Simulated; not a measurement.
`[AlH2][CH]([AlH2])[GeH3]` + `[NH2][AlH2]` → `[AlH2][NH][AlH2]` + `[AlH2][CH2][GeH3]`  (ligand exchange at the Al–C bond)

Gas-phase electronic energies from the program, PBE0-D4/def2-TZVP geometries. CCSD(T)/CBS adds triple-zeta CCSD(T) − MP2 to the extrapolated MP2 energy (def2 sets, frozen cores). This one scheme is used for every species. Functionals use def2-TZVPP. HSE06 is defined as in plane-wave codes. For Ge outer-core shells are correlated without core-valence functions, which leaves a few kJ/mol of doubt a bond. Scalar relativity is left out up to krypton.

```csv
level,ΔE (kcal/mol),difference from CCSD(T)/CBS
PBE-D4,-14.1,0.9
HSE06-D4,-14.3,0.7
BHLYP-D4,-16.4,-1.4
CAM-B3LYP-D4,-16.9,-1.9
ωB97M-V,-15.5,-0.5
PBE0,-14.9,0.1
LC-ωPBE,-15.1,-0.1
RPA@PBE/def2-TZVPP,-15.8,-0.8
MP2/def2-TZVPP,-15.7,-0.7
CCSD/CBS(def2),-15.5,-0.5
CCSD(T)/CBS,-15.0,0
```

Largest T1 diagnostic among the species: 0.012.

In def2-TZVPP, CCSD(T) changes the Hartree–Fock value by +2.9 kcal/mol (the triples alone add +0.5 kcal/mol) and MP2 changes it by +2.9 kcal/mol. Leaving LDA and LC-ωPBE aside and taking each functional with its dispersion term where it has one, the values, not all of them listed here, spread over 2.9 kcal/mol, from B2PLYP to PBE-D4. LDA lies +0.8 kcal/mol from PBE without D4. At CCSD(T), def2-SVP lies −1.6 kcal/mol from the extrapolated value and def2-TZVPP −0.7 kcal/mol.

CCSD(T)/CBS has its own doubt, a few kJ/mol and more with outer-core shells, so smaller differences from it don't rank the levels.

Wall-clock times of runs on species here (6 to 12 atoms): PBE-D4/def2-TZVPP single point (4 runs), 1.6 to 2.2 s each; BHLYP-D4/def2-TZVPP single point (4 runs), 1.9 to 2.8 s each; B97M-V/def2-TZVPP single point (4 runs), 4.2 to 8 s each; PBE0-D4/def2-TZVP vibrational analysis (4 runs), 46 to 99 s each. They ran on 2 to 4 threads of AMD EPYC 9R45 or Intel Xeon at 2.8 GHz (where recorded). Some hosts were shared, and the program was a development build.
